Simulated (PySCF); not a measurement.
# Substituent chemical shifts

Parent skeleton `[CH2:1]1[CH2:2][CH2:3][GeH2:4][CH2:5][CH2:6]1`; one hydrogen on atom 4 is replaced by X. Hydrogens on one atom are averaged.

Computational details: geometry: PBE0-D3(BJ)/def2-SVP, σ from GIAO-PBE0/pcSseg-1, in PySCF 2.14.0 with density-fitted response routines (equivalent nuclei averaged, no solvent, non-relativistic, one computed conformer).

Referencing at the same level of theory: $^{13}$C (σ = 184.41 ppm), $^{1}$H (σ = 31.27 ppm) vs TMS; $^{73}$Ge (σ = 1330.28 ppm) against GeMe4.

Parent (X = H): C1 31.6, C2/C6 28.4, C3/C5 11.7, Ge4 -152.0, H(C1) 1.32, H(C2)/H(C6) 1.65, H(C3)/H(C5) 0.86, H(Ge4) 3.94 ppm. Effects are Δδ = δ(X) − δ(H), positive for deshielding.

Problem. Give Δδ (ppm) for X = OGeH3, C(S)CH3, BCl2, B(OH)2, NHCHO, CHCl2, Cl.

Solution. 
```csv
X,SMILES,C1,C2/C6,C3/C5,Ge4,H(C1),H(C2)/H(C6),H(C3)/H(C5),H(Ge4)
OGeH3,[GeH3][O][GeH]1[CH2]CCC[CH2]1,-0.3,-0.4,+7.3,+193.0,+0.04,+0.17,+0.08,+1.09
C(S)CH3,C[C](=S)[GeH]1[CH2]CCC[CH2]1,-0.5,-3.7,+3.8,+33.0,+0.00,+0.29,-0.03,+0.79
BCl2,Cl[B](Cl)[GeH]1[CH2]CCC[CH2]1,-0.1,-2.1,+0.7,-16.5,+0.06,+0.24,+0.10,-0.05
B(OH)2,O[B](O)[GeH]1[CH2]CCC[CH2]1,+0.8,-1.0,+0.9,-37.2,+0.01,+0.16,+0.00,-0.22
NHCHO,O=C[NH][GeH]1[CH2]CCC[CH2]1,-0.1,-1.6,+2.6,+110.9,+0.01,+0.02,+0.20,+1.15
CHCl2,Cl[CH](Cl)[GeH]1[CH2]CCC[CH2]1,-0.9,-1.3,-1.5,+94.1,+0.05,-0.01,+0.24,+0.41
Cl,[Cl][GeH]1[CH2]CCC[CH2]1,-0.4,-3.1,+8.7,+201.6,+0.01,+0.17,+0.17,+1.37
```

Problem. Which position responds most, and to which substituents?

Solution. Ge4: from -37.2 ppm with B(OH)2 to +201.6 ppm with Cl.

Time and hardware: 8 timed runs behind this (PBE0/pcSseg-1 NMR shielding; inputs of 18 to 23 atoms) took 41 s to 2.7 min of wall time each (median 62 s), on one thread of various Arm Neoverse processors (where recorded). Some hosts were shared, so the times are rough.
